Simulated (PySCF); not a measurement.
## Spinor energies of No⁸⁵⁺ (nobelium, charge +85)

Start: [Ne] 3s2 3p5; 3p1/2 filled at m_j = -1/2, +1/2; 3p3/2 filled at m_j = -1/2, +1/2, +3/2. Calculated with PySCF 2.14 in an uncontracted even-tempered set (17 s from 37 bohr⁻², ratio 2.4; 15 p from 48 bohr⁻², ratio 2.4; 4 d from 170 bohr⁻², ratio 2.6; 4 f from 250 bohr⁻², ratio 2.6): generalised Hartree-Fock with the X2C-1e Hamiltonian and a Gaussian nucleus; one run each with spin-orbit coupling (SO) switched off, then screened by Boettger's factors.

| spinor shell | electrons | ε, spin-free (eV) | ε, screened SO (eV) | weight of nominal j (screened SO) | rms radius, screened SO (bohr) |
| --- | --- | --- | --- | --- | --- |
| 1s1/2 | 2 | -158521.0 | -158362.1 | 1.000 | 0.0129 |
| 2s1/2 | 2 | -37442.0 | -37390.3 | 1.000 | 0.0520 |
| 2p1/2 | 2 | -31534.0 | -36503.1 | 1.000 | 0.0431 |
| 2p3/2 | 4 | -31534.0 | -29916.3 | 1.000 | 0.0536 |
| 3s1/2 | 2 | -14753.4 | -14737.1 | 1.000 | 0.128 |
| 3p1/2 | 2 | -13066.7 | -14389.4 | 1.000 | 0.120 |
| 3p3/2 | 3 | -13066.7 | -12616.8 | 1.000 | 0.138 |

```json
{"quantity": "E (hartree)", "spin-free": "-26734.02048", "screened SO": "-26920.14727"}
{"quantity": "M_J", "spin-free": "3/2", "screened SO": "3/2"}
{"quantity": "⟨J²⟩", "spin-free": "3.750", "screened SO": "3.750"}
{"quantity": "⟨L²⟩", "spin-free": "2.000", "screened SO": "2.214"}
{"quantity": "⟨S²⟩", "spin-free": "0.750", "screened SO": "0.965"}
```

Each row is a mean over spinors that exchange with the open shell spreads, by up to 42.004 eV (3s1/2).

Breit and QED terms are absent; they matter most for the inner s and p1/2 levels.

Densities and radii are taken from the X2C orbitals without a picture-change correction, which distorts them close to the nucleus.

Without spin-orbit coupling the j labels of p, d and f shells carry no meaning; the spin-free column gives the mean over the occupied spinors of each nl shell.
